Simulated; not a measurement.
`F[SiH2][InH2]` + `[BH2][Al]([CH3])[CH2]C` → `B[SiH2][InH2]` + `C[CH2][Al]([CH3])[F]`  (redistribution)

Program: an electronic-structure code. Geometries: PBE0-D4/def2-TZVP. ΔE: electronic, gas phase. CCSD(T)/CBS is the MP2 limit (def2-TZVPP, def2-QZVPP) plus CCSD(T) − MP2 in def2-TZVPP, frozen cores. Functionals use def2-TZVPP. B3LYP here is the variant with VWN-RPA as its local correlation; programs differ in this. def2 core potentials past Kr. For In outer-core shells are correlated without core-valence functions, which leaves a few kJ/mol of doubt a bond. One conformer a species, not always the lowest.

`F[SiH2][InH2]`:

```xyz
7

F     1.461   -1.611   -0.630
Si   -0.028   -1.027   -0.434
In    0.014    1.352    0.570
H    -0.686   -1.057   -1.770
H    -0.760   -1.987    0.440
H     1.484    2.163    0.965
H    -1.484    2.166    0.860
```

`[BH2][Al]([CH3])[CH2]C`:

Z-matrix (Å, degrees):
```
C
Al 1 1.965
H 1 1.097 2 110.0
H 1 1.094 2 112.5 3 119.4
H 1 1.094 2 112.5 3 -118.3
C 2 1.971 1 118.8 3 -103.6
B 2 2.127 1 120.6 3 75.6
C 6 1.527 2 117.3 1 177.6
H 6 1.099 2 107.1 1 53.1
H 6 1.099 2 107.0 1 -58.0
H 7 1.202 2 123.4 1 91.2
H 7 1.202 2 123.3 1 -88.9
H 8 1.094 6 111.6 2 59.5
H 8 1.095 6 112.5 2 179.9
H 8 1.094 6 111.7 2 -59.8
```

`B[SiH2][InH2]`:

Z-matrix (Å, degrees):
```
B
In 1 2.530
Si 1 1.886 2 75.0
H 1 1.199 2 97.2 3 -119.2
H 1 1.199 2 97.5 3 119.2
H 2 1.720 1 95.5 3 -179.3
H 2 1.728 1 146.6 3 1.4
H 3 1.487 1 124.7 2 86.1
H 3 1.487 1 124.7 2 -85.9
```

`C[CH2][Al]([CH3])[F]`:

```xyz
13

C    -0.995    1.480    0.198
C     0.363    1.076    0.772
Al    1.017   -0.680    0.226
C     0.083   -1.918   -0.946
F     2.498   -1.140    0.815
H    -1.309    2.471    0.540
H    -1.783    0.777    0.485
H    -0.983    1.507   -0.895
H     1.127    1.818    0.505
H     0.336    1.098    1.869
H     0.623   -2.859   -1.071
H    -0.064   -1.481   -1.939
H    -0.915   -2.149   -0.560
```

```csv
level,ΔE (kJ/mol),difference from CCSD(T)/CBS
PBE-D4,-143.1,-16.4
r2SCAN-D4,-137.7,-11.0
PBE0-D4,-131.3,-4.6
B3LYP-D4,-119.3,7.4
ωB97X-V,-109.8,16.9
ωB97M-V,-122.9,3.8
B2PLYP,-121.1,5.6
PBE,-140.3,-13.6
r2SCAN,-137.4,-10.7
PBE0,-129.1,-2.4
B3LYP,-114.5,12.2
HF/def2-TZVPP,-56.9,69.8
MP2/def2-TZVPP,-138.3,-11.6
SCS-MP2/def2-TZVPP,-119.8,6.9
CCSD/def2-TZVPP,-113.5,13.2
CCSD(T)/def2-TZVPP,-125.2,1.5
HF/def2-QZVPP,-56.2,70.5
MP2/def2-QZVPP,-138.9,-12.2
SCS-MP2/def2-QZVPP,-120.1,6.6
HF/CBS(def2),-56.1,70.6
MP2/CBS(def2),-139.8,-13.1
CCSD/CBS(def2),-115.0,11.7
CCSD(T)/CBS,-126.7,0
```

Largest T1 diagnostic among the species: 0.015.

From PBE to PBE0 (25 % exact exchange), in def2-TZVPP and without D4, ΔE moves by +11.2 kJ/mol. The D4 term adds −4.8 kJ/mol with B3LYP and −2.2 kJ/mol with PBE0; it sums over pairs of atoms, weighted by their polarisabilities, and B3LYP, whose exchange is more repulsive, gets the larger term.

CCSD(T)/CBS has its own doubt, a few kJ/mol and more with outer-core shells, so smaller differences from it don't rank the levels.

Wall times of runs on species here (7 to 15 atoms): PBE-D4/def2-TZVPP single point (4 runs), 2 to 3.3 s each; r2SCAN-D4/def2-TZVPP single point (4 runs), 4 to 6 s each; wB97X-V/def2-TZVPP single point (4 runs), 7.5 to 10 s each; wB97M-V/def2-TZVPP single point (4 runs), 10 to 16 s each; PBE0-D4/def2-TZVP relaxation (4 runs), 21 to 60 s each; CCSD(T)/def2-TZVPP single point (4 runs), 51 s to 16 min each. They ran on 2 to 4 threads of Arm Neoverse V1 or Arm Neoverse V2 (where recorded). Some hosts were shared with other jobs. The program was a development build.
